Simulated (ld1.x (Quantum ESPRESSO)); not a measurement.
## Transferability test, PAW potential for platinum

- Element: platinum
- Generator: ld1.x (Quantum ESPRESSO) 7.5
- Type: PAW
- Functional: PBE
- Relativity: scalar-relativistic
- Frozen core: [Xe] 4f14
- Valence charge: 10
- Reference configuration: 5d9 6s1 6p0
- Partial waves: 6s (bound): rcut 1.80, rcutus 2.30 bohr; 6s channel at 0.2 Ry: rcut 1.80, rcutus 2.30 bohr; 6p (bound, empty): rcut 2.80, rcutus 3.90 bohr; 6p channel at 0.5 Ry: rcut 2.80, rcutus 3.90 bohr; 5d (bound): rcut 1.05, rcutus 1.25 bohr; 5d channel at 3.05 Ry: rcut 1.05, rcutus 1.25 bohr
- Local potential: all-electron potential smoothed inside 1.05 bohr (lloc = -1)
- Core correction: a·sin(br)/r model core, default radius (ld1.x builds one for every PAW set, though the input has nlcc=.false.)
- Augmentation charge: PSQ, radius 1.15 bohr

Energies are relative to the spin-unpolarised reference configuration 5d9 6s1 6p0; without spin polarisation the order of configurations can differ from experiment. Not all tests gave a result: test run stopped at test 4 of 7 (negative rho).

Its overlap operator is not positive definite in a basis up to 400 Ry (lowest eigenvalue p -0.18), so the file is unfit for use: the generalised eigenproblem breaks down once the basis is large enough, and its test numbers describe a broken file.

```json
{"valence configuration": "5d9 6s0 6p0", "charge": "+1", "ΔE all-electron (eV)": "9.194", "error AE − PS (meV)": "+22"}
{"valence configuration": "5d8 6s0 6p0", "charge": "+2", "ΔE all-electron (eV)": "29.160", "error AE − PS (meV)": "+23"}
{"valence configuration": "5d7 6s0 6p0", "charge": "+3", "ΔE all-electron (eV)": "61.376", "error AE − PS (meV)": "-90"}
```

Levels in the configuration 5d7 6s0 6p0:

| level | all-electron (eV) | pseudo (eV) |
| --- | --- | --- |
| 5d | -38.765 | -38.965 |

Note: ghost state, extra bound levels that the all-electron valence spectrum of the same l lacks: s at -1755.5 eV (p not tested). A true bound ghost makes a file unfit for plane-wave use.

The run behind this needed 2.2 s (wall time) on one thread (processor not recorded).
